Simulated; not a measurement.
The einsteinium ion Es2+, 97 electrons, occupied as [Rn] 5f11. Calculated with a radial shooting solver on a logarithmic mesh with Libxc functionals: Dirac Kohn-Sham, BP86, spin-unpolarised, spherical densities, point nucleus; open shells are shared between the two j in proportion to 2j + 1.

Normalised radial functions P(r) = r R(r) (large component), r in bohr:

r,5d3/2,6s1/2,5f5/2
0.001915,0.0005,0.1199,0.0000
0.002211,0.0006,0.1270,0.0000
0.002575,0.0009,0.1339,0.0000
0.002973,0.0012,0.1394,0.0000
0.003434,0.0017,0.1435,0.0000
0.003998,0.0024,0.1459,0.0000
0.004617,0.0034,0.1455,0.0000
0.005375,0.0048,0.1416,0.0000
0.006207,0.0067,0.1339,0.0000
0.007168,0.0093,0.1215,0.0001
0.008345,0.0132,0.1024,0.0001
0.009638,0.0184,0.0781,0.0002
0.01122,0.0261,0.0456,0.0004
0.01296,0.0361,0.0086,0.0006
0.01496,0.0496,-0.0336,0.0010
0.01742,0.0690,-0.0817,0.0017
0.02012,0.0934,-0.1272,0.0028
0.02342,0.1270,-0.1705,0.0046
0.02705,0.1675,-0.2010,0.0073
0.03149,0.2204,-0.2149,0.0118
0.03637,0.2798,-0.2039,0.0183
0.042,0.3466,-0.1646,0.0282
0.04889,0.4204,-0.0909,0.0437
0.05647,0.4857,0.0047,0.0649
0.06574,0.5371,0.1193,0.0962
0.07592,0.5541,0.2201,0.1363
0.08768,0.5236,0.2874,0.1878
0.1021,0.4238,0.2942,0.2544
0.1179,0.2573,0.2227,0.3266
0.1372,0.0130,0.0682,0.4058
0.1585,-0.2571,-0.1227,0.4736
0.1845,-0.5317,-0.3110,0.5223
0.2131,-0.7196,-0.4097,0.5301
0.2461,-0.7762,-0.3779,0.4853
0.2865,-0.6492,-0.1891,0.3696
0.3309,-0.3490,0.0928,0.1942
0.3852,0.1080,0.3965,-0.0482
0.4448,0.5860,0.5754,-0.3079
0.5137,1.0054,0.5633,-0.5647
0.598,1.2893,0.3220,-0.7947
0.6907,1.3622,-0.0638,-0.9441
0.8041,1.2467,-0.5130,-1.0141
0.9286,1.0155,-0.8573,-1.0006
1.072,0.7407,-1.0448,-0.9253
1.248,0.4720,-1.0544,-0.8030
1.442,0.2748,-0.9214,-0.6685
1.679,0.1366,-0.7005,-0.5258
1.939,0.0618,-0.4797,-0.4016
2.257,0.0230,-0.2831,-0.2887
2.606,0.0076,-0.1509,-0.2012
3.01,0.0021,-0.0701,-0.1328
3.504,0.0004,-0.0263,-0.0797
4.047,0.0001,-0.0087,-0.0454
4.711,0.0000,-0.0022,-0.0229
5.441,0.0000,-0.0005,-0.0108

5d3/2: eigenvalue -153.32 eV, 2 radial nodes at r = 0.138, 0.373 bohr, <r> = 0.743 bohr, 90 % of the charge inside 1.08 bohr. 6s1/2: eigenvalue -72.475 eV, 5 radial nodes at r = 0.0134, 0.0561, 0.145, 0.316, 0.676 bohr, <r> = 1.28 bohr, 90 % of the charge inside 1.82 bohr. 5f5/2: eigenvalue -19.913 eV, 1 radial node at r = 0.374 bohr, <r> = 1.13 bohr, 90 % of the charge inside 1.82 bohr.

The run behind this took 0.31 s of wall time on one thread (processor not recorded).
